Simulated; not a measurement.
Cost and result for the atomization energy of `CC1(O)[SiH2]S1` (11 atoms, 11 bonds).

| atom | x (Å) | y (Å) | z (Å) |
| --- | --- | --- | --- |
| C1 | -1.292 | 0.699 | -0.028 |
| C2 | 0.160 | 0.331 | 0.064 |
| O3 | 0.924 | 1.409 | -0.351 |
| Si4 | 0.751 | -1.429 | -0.059 |
| S5 | 0.668 | -0.394 | 1.757 |
| H6 | -1.499 | 1.573 | 0.596 |
| H7 | -1.929 | -0.123 | 0.295 |
| H8 | -1.534 | 0.952 | -1.063 |
| H9 | 1.857 | 1.198 | -0.250 |
| H10 | -0.191 | -2.548 | -0.298 |
| H11 | 2.084 | -1.669 | -0.663 |

Charge 0, multiplicity 1. All single points use the PBE0-D4/def2-TZVP geometry. It is one conformer, not always the lowest. Program: an electronic-structure code. All runs use 4 threads of an Arm Neoverse V2 on a shared host. Times are those of one run each, without the atoms' runs, and a repeat can differ threefold. Electronic energies, without spin–orbit coupling; frozen cores. CCSD(T)/CBS adds CCSD(T) − MP2 in def2-TZVPP to the MP2 limit, and its time is that of the two runs behind it. T1 = 0.013. HSE06 is the plane-wave form, built on full-range PBE exchange.

CCSD(T)/CBS is a level of theory with its own doubt, some kJ/mol a heavy atom from the limit and from the frozen cores, so smaller differences don't rank the functionals.

```csv
level,functions,wall time
LDA (SPW92)/def2-TZVPP,261,1.2 s
revPBE-D4/def2-TZVPP,261,1.9 s
HSE06-D4/def2-TZVPP,261,3.1 s
CAM-B3LYP-D4/def2-TZVPP,261,3.3 s
CCSD(T)/def2-SVP,108,4 s
r2SCAN-D4/def2-TZVPP (with forces),261,4.4 s
r2SCANh-D4/def2-TZVPP,261,4.8 s
B2PLYP/def2-TZVPP,261,5 s
ωB97X-V/def2-TZVPP,261,7.5 s
ωB97M-V/def2-TZVPP (with forces),261,11 s
MP2/def2-QZVPP,491,20 s
CCSD(T)/def2-TZVPP,261,2.2 min
CCSD(T)/CBS(def2),–,2.5 min
```

(1) What atomization energy does each give, and how far from CCSD(T)/CBS? (Estimate.)

## Answers

(1) The calculation gave: 
```json
{"level": "LDA (SPW92)/def2-TZVPP", "atomization (kJ/mol)": "4611.8", "difference from CCSD(T)/CBS": "624.7", "per bond": "56.8"}
{"level": "revPBE-D4/def2-TZVPP", "atomization (kJ/mol)": "3981.6", "difference from CCSD(T)/CBS": "-5.5", "per bond": "-0.5"}
{"level": "HSE06-D4/def2-TZVPP", "atomization (kJ/mol)": "4002.7", "difference from CCSD(T)/CBS": "15.6", "per bond": "1.4"}
{"level": "CAM-B3LYP-D4/def2-TZVPP", "atomization (kJ/mol)": "3978.4", "difference from CCSD(T)/CBS": "-8.7", "per bond": "-0.8"}
{"level": "CCSD(T)/def2-SVP", "atomization (kJ/mol)": "3730.3", "difference from CCSD(T)/CBS": "-256.8", "per bond": "-23.3"}
{"level": "r2SCAN-D4/def2-TZVPP (with forces)", "atomization (kJ/mol)": "4007.9", "difference from CCSD(T)/CBS": "20.8", "per bond": "1.9"}
{"level": "r2SCANh-D4/def2-TZVPP", "atomization (kJ/mol)": "3979.2", "difference from CCSD(T)/CBS": "-7.9", "per bond": "-0.7"}
{"level": "B2PLYP/def2-TZVPP", "atomization (kJ/mol)": "3924.6", "difference from CCSD(T)/CBS": "-62.5", "per bond": "-5.7"}
{"level": "ωB97X-V/def2-TZVPP", "atomization (kJ/mol)": "4001.0", "difference from CCSD(T)/CBS": "13.9", "per bond": "1.3"}
{"level": "ωB97M-V/def2-TZVPP (with forces)", "atomization (kJ/mol)": "4000.6", "difference from CCSD(T)/CBS": "13.5", "per bond": "1.2"}
{"level": "MP2/def2-QZVPP", "atomization (kJ/mol)": "4013.7", "difference from CCSD(T)/CBS": "26.6", "per bond": "2.4"}
{"level": "CCSD(T)/def2-TZVPP", "atomization (kJ/mol)": "3868.5", "difference from CCSD(T)/CBS": "-118.6", "per bond": "-10.8"}
{"level": "CCSD(T)/CBS(def2)", "atomization (kJ/mol)": "3987.1", "difference from CCSD(T)/CBS": "0.0", "per bond": "0.0"}
```

The D4 term adds +44.2 kJ/mol with B3LYP and +22.9 kJ/mol with PBE0; it sums over pairs of atoms, weighted by their polarisabilities, and B3LYP, whose exchange is more repulsive, gets the larger term. At CCSD(T), def2-SVP lies −256.8 kJ/mol from the extrapolated value and def2-TZVPP −118.6 kJ/mol: correlation converges slowly with the basis, and small sets miss more of it in the bonded molecule than in its fragments. From PBE to PBE0 (25 % exact exchange), in def2-TZVPP and without D4, the atomization energy moves by −75.3 kJ/mol: exact exchange takes away binding that semilocal exchange gives to molecules.

B3LYP here is the variant with VWN-RPA as its local correlation; programs differ in this.
